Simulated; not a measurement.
Values are calculated unless marked as measured or tabulated.
All-electron atom: V3+ in [Ar] 3d2.

Code: a radial shooting solver on a logarithmic mesh with Libxc functionals. Model: scalar-relativistic Kohn-Sham, r2SCAN, spin-polarised, spherical densities, finite nucleus; open shells are filled with parallel spins first; meta-GGA in the generalised Kohn-Sham scheme; Fermi nuclear charge, rms radius 3.6002 fm.

Energy parts (eV):
total: -25779.623
kinetic: 26021.464
electron-nucleus: -60675.252
Hartree: 10085.080
exchange-correlation: -1210.916

Orbitals (lengths in bohr, moments of r in powers of bohr):
orbital	occ.	eigenvalue (eV)	<r^4>
1s down	1	-5420.289	0.00009101
1s up	1	-5420.265	0.00009102
2s up	1	-645.7665	0.02203
2s down	1	-644.6920	0.02189
2p up	3	-543.5614	0.01761
2p down	3	-542.7359	0.01745
3s up	1	-107.4383	1.616
3s down	1	-104.4976	1.641
3p up	3	-79.7804	2.240
3p down	3	-76.8404	2.275
3d up	2	-37.7288	5.944
3d down	0	-34.6408	6.220

The highest occupied level is 3d up at -37.729 eV. The electron density at the nucleus is 9933 e/bohr^3 (large components only). The density falls to 0.001 e/bohr^3 at r = 2.77 bohr.

The run behind this took 0.16 s (wall time) on one thread (processor not recorded).
